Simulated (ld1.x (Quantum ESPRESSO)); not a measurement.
# BP86 PAW dataset for Pb (Z = 82), fully relativistic all-electron reference.

ld1.x (Quantum ESPRESSO) 7.5 input, shortened:

```
&input
   title='Pb', zed=82., rel=2, dft='BP', iswitch=3,
   config='[Xe] 4f14 5d10 6s1.5 6p2.5', rel_dist='average'
 /
 &inputp
   pseudotype=3, lpaw=.true., tm=.true., lloc=-2, rcloc=2.15,
   nlcc=.true., rcore=0.60,
   which_augfun='PSQ', rmatch_augfun=1.00
 /
6
6S  1  0   1.50   0.00  1.35  1.50  0.0
6S  1  0   0.00  -0.10  1.35  1.50  0.0
6P  2  1   2.50   0.00  2.00  2.75  0.0
6P  2  1   0.00   0.25  2.00  2.75  0.0
5D  3  2  10.00   0.00  0.95  1.30  0.0
5D  3  2   0.00  -0.80  0.95  1.30  0.0
 &test
   configts(1)='5d10 6s1.5 6p2.5'
 /
```

Open shells are filled in proportion to 2j + 1 (rel_dist='average').

Task: Is a potential produced?

Result: No. ld1.x (Quantum ESPRESSO) 7.5 stopped with "find_q: problem finding q": no Bessel wave vectors were found for the pseudised augmentation function at its matching radius.

The calculation behind this lasted 0.3 s of wall time on one thread (processor not recorded).
